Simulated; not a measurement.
Ra81+, configuration [He] 2s2 2p3.

All-electron calculation, scalar-relativistic Kohn-Sham, r2SCAN, spin-polarised, spherical densities, finite nucleus; open shells are filled with parallel spins first (spin-orbit coupling, left out, can overturn this in heavy ions); meta-GGA in the generalised Kohn-Sham scheme; Fermi nuclear charge, rms radius 5.7211 fm. Program: a radial shooting solver on a logarithmic mesh with Libxc functionals.

Energy parts (Ry):
total: -27329.6038
kinetic: 33907.9958
electron-nucleus: -62088.7831
Hartree: 1111.5887
exchange-correlation: -260.4053

Orbitals (lengths in bohr, moments of r in powers of bohr):
| orbital | occ. | eigenvalue (Ry) | <r^4> | <1/r> |
|---|---|---|---|---|
| 1s up | 1 | -8369.767 | 2.450e-07 | 113.6 |
| 1s down | 1 | -8362.741 | 2.440e-07 | 113.7 |
| 2s up | 1 | -2046.646 | 0.00003048 | 27.54 |
| 2s down | 1 | -2035.580 | 0.00003078 | 27.44 |
| 2p up | 3 | -1832.986 | 0.00002537 | 23.51 |
| 2p down | 0 | -1819.946 | 0.00002576 | 23.45 |
| 3s up | 0 | -853.5518 | 0.0007763 | 11.28 |
| 3s down | 0 | -846.8616 | 0.0007718 | 11.34 |
| 3p up | 0 | -791.1464 | 0.0007994 | 10.13 |
| 3p down | 0 | -783.8606 | 0.0007960 | 10.18 |

The highest occupied level is 2p up at -24939 eV. For comparison, the ionisation energy in NIST's Atomic Spectra Database is 24160 eV (theoretical). In exact Kohn-Sham theory the highest level is minus the ionisation energy, but local and semilocal functionals leave it too shallow, through self-interaction and a potential that decays too fast; potentials with the right tail come closer. Summed over all electrons, <r^2> = 0.01986 bohr^2, which gives a Langevin (diamagnetic) susceptibility term of -0.0157 x 10^-6 cm^3/mol. Spin moment in Bohr magnetons: 3.

The calculation behind this took 0.08 s of wall time on one thread (processor not recorded).
